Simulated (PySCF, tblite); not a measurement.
C2H7ClSi2.
SMILES with atom numbers: `[CH2:1]=[CH:2][Si@H:3]([SiH3:4])[Cl:5]` (hydrogens: H6, H7 on C1; H8 on C2; H9 on Si3; H10, H11, H12 on Si4)

Structure used (GFN2-xTB), in Å, numbered top down from 1:
```xyz
12
C2H7ClSi2 angstrom
C     -2.2232   -0.7055    0.1182
C     -1.2422   -0.1990   -0.6133
Si     0.1266    0.9304    0.0279
Si     2.1747   -0.1585    0.0404
Cl    -0.3990    1.5347    1.9036
H     -2.9740   -1.3661   -0.2882
H     -2.3210   -0.4732    1.1666
H     -1.1912   -0.4681   -1.6620
H      0.0838    2.1538   -0.7869
H      2.9492    0.2029   -1.1501
H      3.0035    0.1636    1.2036
H      2.0140   -1.6158    0.0142
```

Level of theory: CAM-B3LYP/def2-SVPD in PySCF (dipole) on a GFN2-xTB geometry, gas phase.

Masses are those of the commonest isotopes; rigid-rotor values at the optimised geometry. The values belong to one conformer with, in the numbering `[CH2:1]=[CH:2][Si@H:3]([SiH3:4])[Cl:5]`, C1–C2–Si3–Si4 110°.

Task: Give the principal moments of inertia and the rotational constants in MHz.

Result: Ia = 193.51, Ib = 287.24, Ic = 424.20 u·Å²; 505379 MHz·u·Å²/I gives A = 2612, B = 1759, C = 1191 MHz.

Task: What kind of rotor is it?

Result: An asymmetric top: κ = (2 × 1759 − 2612 − 1191)/(2612 − 1191) = -0.20.

Task: What does the inertial defect say?

Result: Not planar: Δ = Ic − Ia − Ib = -56.55 u·Å². For a rigid frame Δ = −2 Σ m c², so Σ m c² = 28.28 u·Å² lies off the ab plane: 9.79 from hydrogen and 18.49 from heavier atoms. The atom farthest from that plane is 2.08 Å away.

Task: Give the other two planar moments, Paa and Pbb, and the rms extents of the mass along the axes.

Result: Paa = Σ m a² = (Ib + Ic − Ia)/2 = 258.96 and Pbb = Σ m b² = (Ia + Ic − Ib)/2 = 165.24 u·Å². With the mass M = 121.98 u, the rms extents √(P/M) along a, b and c are 1.46, 1.16, 0.48 Å.

Task: List the rotational levels J(Ka,Kc) to J = 5 (MHz).

Result: Above 0(0,0):
J = 1: 1(0,1) 2951, 1(1,1) 3803, 1(1,0) 4371
J = 2: 2(0,2) 8649, 2(1,2) 9136, 2(1,1) 10841, 2(2,1) 13397, 2(2,0) 13601
J = 3: 3(0,3) 16814, 3(1,3) 17026, 3(1,2) 20385, 3(2,2) 22250, 3(2,1) 23140, 3(3,1) 28041, 3(3,0) 28091
J = 4: 4(0,4) 27316, 4(1,4) 27392, 4(1,3) 32756, 4(2,3) 33889, 4(2,2) 36071, 4(3,2) 40145, 4(3,1) 40462, 4(4,1) 47851, 4(4,0) 47860
J = 5: 5(0,5) 40159, 5(1,5) 40183, 5(1,4) 47637, 5(2,4) 48195, 5(2,3) 52215, 5(3,3) 55240, 5(3,2) 56305, 5(4,2) 63052, 5(4,1) 63136, 5(5,1) 72869, 5(5,0) 72870
The levels of one J sum to (2J + 1)J(J + 1)(A + B + C)/3.

Task: Which types of transition are allowed, and where do some lines up to J = 2 fall?

Result: The dipole components are |μa| = 0.35 D, |μb| = 1.49 D, |μc| = 0.20 D. The squared components, which scale the intensities, stand as 0.06 : 1.00 : 0.02 (a : b : c). Some lines, for components of 0.1 D or more:

```json
{"type": "c", "branch": "Q", "J(Ka,Kc)": "2(1,2) ← 2(0,2)", "MHz": "488", "lower level (cm⁻¹)": "0.288"}
{"type": "a", "branch": "Q", "J(Ka,Kc)": "1(1,0) ← 1(1,1)", "MHz": "568", "lower level (cm⁻¹)": "0.127"}
{"type": "c", "branch": "Q", "J(Ka,Kc)": "1(1,1) ← 1(0,1)", "MHz": "852", "lower level (cm⁻¹)": "0.098"}
{"type": "b", "branch": "Q", "J(Ka,Kc)": "1(1,0) ← 1(0,1)", "MHz": "1420", "lower level (cm⁻¹)": "0.098"}
{"type": "a", "branch": "Q", "J(Ka,Kc)": "2(1,1) ← 2(1,2)", "MHz": "1704", "lower level (cm⁻¹)": "0.305"}
{"type": "b", "branch": "Q", "J(Ka,Kc)": "2(1,1) ← 2(0,2)", "MHz": "2192", "lower level (cm⁻¹)": "0.288"}
{"type": "b", "branch": "Q", "J(Ka,Kc)": "2(2,0) ← 2(1,1)", "MHz": "2760", "lower level (cm⁻¹)": "0.362"}
{"type": "a", "branch": "R", "J(Ka,Kc)": "1(0,1) ← 0(0,0)", "MHz": "2951", "lower level (cm⁻¹)": "0.000"}
{"type": "b", "branch": "R", "J(Ka,Kc)": "1(1,1) ← 0(0,0)", "MHz": "3803", "lower level (cm⁻¹)": "0.000"}
{"type": "b", "branch": "Q", "J(Ka,Kc)": "2(2,1) ← 2(1,2)", "MHz": "4261", "lower level (cm⁻¹)": "0.305"}
{"type": "c", "branch": "R", "J(Ka,Kc)": "1(1,0) ← 0(0,0)", "MHz": "4371", "lower level (cm⁻¹)": "0.000"}
{"type": "b", "branch": "R", "J(Ka,Kc)": "2(0,2) ← 1(1,1)", "MHz": "4846", "lower level (cm⁻¹)": "0.127"}
{"type": "a", "branch": "R", "J(Ka,Kc)": "2(1,2) ← 1(1,1)", "MHz": "5334", "lower level (cm⁻¹)": "0.127"}
{"type": "a", "branch": "R", "J(Ka,Kc)": "2(0,2) ← 1(0,1)", "MHz": "5698", "lower level (cm⁻¹)": "0.098"}
{"type": "b", "branch": "R", "J(Ka,Kc)": "2(1,2) ← 1(0,1)", "MHz": "6186", "lower level (cm⁻¹)": "0.098"}
{"type": "a", "branch": "R", "J(Ka,Kc)": "2(1,1) ← 1(1,0)", "MHz": "6470", "lower level (cm⁻¹)": "0.146"}
{"type": "c", "branch": "R", "J(Ka,Kc)": "2(1,1) ← 1(0,1)", "MHz": "7890", "lower level (cm⁻¹)": "0.098"}
{"type": "b", "branch": "R", "J(Ka,Kc)": "2(2,1) ← 1(1,0)", "MHz": "9026", "lower level (cm⁻¹)": "0.146"}
{"type": "c", "branch": "R", "J(Ka,Kc)": "2(2,0) ← 1(1,0)", "MHz": "9230", "lower level (cm⁻¹)": "0.146"}
{"type": "c", "branch": "R", "J(Ka,Kc)": "2(2,1) ← 1(1,1)", "MHz": "9594", "lower level (cm⁻¹)": "0.127"}
{"type": "b", "branch": "R", "J(Ka,Kc)": "2(2,0) ← 1(1,1)", "MHz": "9798", "lower level (cm⁻¹)": "0.127"}
```

Task: Estimate the classical rotational partition function at 25 K, 200 K and 500 K.

Result: Point group C1, symmetry number σ = 1; q = (√π/σ)·√((kT/h)³/(ABC)), k/h = 20836.6 MHz/K: 9010 at 25 K, 204000 at 200 K, 806000 at 500 K.

Its lowest GFN2-xTB frequency is 18i cm⁻¹, too small to tell a flat minimum from a shallow saddle. These are rigid-rotor constants of the computed structure; measured ground-state constants (B0) also hold zero-point vibration. A rigid rotor knows nothing of internal rotation, which can split or shift real lines. Quadrupole hyperfine structure (35Cl) is left out.

Wall times with 12 atoms in the input: TDDFT CAM-B3LYP/def2-SVPD in PySCF, 37 s, on one thread of Arm Neoverse N1. Time covers all that its run computed. The hosts were shared with other jobs, which can slow a run.
